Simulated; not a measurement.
Results of a calculation; reference values are marked as such.
All-electron atom: the polonium ion Po79+ in [He] 2s2 2p1. Level of theory: scalar-relativistic Kohn-Sham, PBE, spin-polarised, spherical densities, finite nucleus; open shells are filled with parallel spins first (spin-orbit coupling, left out, can overturn this in heavy ions); Fermi nuclear charge, rms radius 5.5628 fm (a radial shooting solver on a logarithmic mesh with Libxc functionals).

Normalised radial functions P(r) = r R(r), r in bohr:

```
   r/bohr * 1s down, o 2s up, + 2s down (the largest magnitude, 7.03, reaches the edge; | marks zero, & curves that meet)
 0.001151                             |   &     *
 0.001523                             |    &      *
 0.002015                             |     &        *
 0.002666                             |      &          *
 0.003528                             |       &           *
 0.004668                             |       &              *
 0.006176                             |        &                *
 0.008237                             |       &                  *
   0.0109                             |      &                   *
  0.01442                             |   &                    *
  0.01908                             &                    *
  0.02525                        &    |               *
   0.0334                  &          |         *
   0.0442              &              |    *
  0.05848             &               | *
  0.07737                &            |*
   0.1024                     &       *
   0.1365                          &  *
   0.1807                            &*
```

1s down: eigenvalue -103209 eV, 0 radial nodes, <r> = 0.0155 bohr, 90 % of the charge inside 0.0284 bohr. 2s up: eigenvalue -25553 eV, 1 radial node at r = 0.0193 bohr, <r> = 0.0632 bohr, 90 % of the charge inside 0.0979 bohr. 2s down: eigenvalue -25505 eV, 1 radial node at r = 0.0193 bohr, <r> = 0.0632 bohr, 90 % of the charge inside 0.0980 bohr.

Run time: the calculation behind this took 0.07 s on one thread (processor not recorded).
